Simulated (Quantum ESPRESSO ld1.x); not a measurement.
U+, configuration [Rn] 5f3 7s2. Method: Dirac Kohn-Sham, PBEsol, spin-unpolarised, spherical densities, point nucleus; open shells fill j = l - 1/2 first; computed with ld1.x of Quantum ESPRESSO 7.5.

Unscreened Slater integrals over Kohn-Sham orbitals (hartree). Large and small components are both included. Empty in this configuration: 5f7/2.

integral,value
"F0(7s1/2,7s1/2)",0.24434
"F0(7s1/2,5f7/2)",0.30329
"G3(7s1/2,5f7/2)",0.025095
"F0(7s1/2,5f5/2)",0.30432
"G3(7s1/2,5f5/2)",0.023503
"F0(7s1/2,6p3/2)",0.29528
"G1(7s1/2,6p3/2)",0.035985
"F0(7s1/2,6p1/2)",0.30034
"G1(7s1/2,6p1/2)",0.021715
"F0(5f7/2,5f7/2)",0.61540
"F2(5f7/2,5f7/2)",0.29878
"F4(5f7/2,5f7/2)",0.19225
"F6(5f7/2,5f7/2)",0.14007
"F0(5f7/2,5f5/2)",0.62428
"F2(5f7/2,5f5/2)",0.30350
"F4(5f7/2,5f5/2)",0.19543
"G2(5f7/2,5f5/2)",0.30319
"G4(5f7/2,5f5/2)",0.19528
"G6(5f7/2,5f5/2)",0.14234
"F0(5f7/2,6p3/2)",0.52377
"F2(5f7/2,6p3/2)",0.24051
"G2(5f7/2,6p3/2)",0.17365
"G4(5f7/2,6p3/2)",0.12549
"F0(5f7/2,6p1/2)",0.57074
"G4(5f7/2,6p1/2)",0.15554
"F0(5f5/2,5f5/2)",0.63350
"F2(5f5/2,5f5/2)",0.30862
"F4(5f5/2,5f5/2)",0.19893
"F0(5f5/2,6p3/2)",0.52878
"F2(5f5/2,6p3/2)",0.24001
"G2(5f5/2,6p3/2)",0.16923
"G4(5f5/2,6p3/2)",0.12295
"F0(5f5/2,6p1/2)",0.57723
"G2(5f5/2,6p1/2)",0.21612
"F0(6p3/2,6p3/2)",0.47917
"F2(6p3/2,6p3/2)",0.26181
"F0(6p3/2,6p1/2)",0.50858
"G2(6p3/2,6p1/2)",0.26237
"F0(6p1/2,6p1/2)",0.54679

Cost: the calculation behind this took 3.1 s of wall time on one thread (processor not recorded).
